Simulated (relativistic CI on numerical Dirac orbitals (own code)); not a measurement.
Calculated at this level of theory: Dirac-Coulomb-Breit CI, separate exchange-only KLI orbitals for each configuration, model QED (radiative potential, 1s self-energy scaled to tabulated hydrogen-like ionisation energies up to Z = 110 and extrapolated), unscaled Slater integrals (own radial code, finite nucleus).

The strongest absorption lines from the ground level of an ion, among the configurations computed and to levels below about 31.4 eV (vacuum wavelength in nm, gf): 42.060 (0.15), 43.519 (0.21), 45.656 (0.13), 47.194 (0.91), 51.423 (0.14), 56.847 (1.3), 57.198 (1.4), 59.990 (0.49).

Which ion is it?
A. Mc10+
B. Rg8+
C. Rg6+
D. Nh8+

C. Rg6+ has 105 electrons and the ground level 6s2 6p6 6d5 6S_5/2; the strongest line goes to 6s2 6p6 6d4 7p 4D°_7/2. The pattern of lines fixes the number of electrons, and along that sequence the line energies rise steadily with the charge (about as its square where n changes within one kind of shell, about linearly where n is kept but much faster in heavy ions where fine structure, which grows about as Z⁴, sets the gap, and irregularly where shells cross), which fixes Z. Configurations outside the model, such as inner-shell arrays, can give stronger lines. At this charge configurations can still be misplaced by up to about 7 % of their energy. Terms inside the open d or f shell come out 10 to 20 % too wide with unscaled integrals. Levels and lines within the n = 5 or 6 shells can be off by up to 10 % or somewhat more, and those that change n by about 2 %, since core polarisation is missing.

LS names give the leading component of a level, which can be under half, so a name can repeat, a term be missing and a line seem to break the LS rules.

Timing: the calculation behind this needed 2.3 s (wall time) on one thread of Arm Neoverse V2. The host was shared with other jobs.
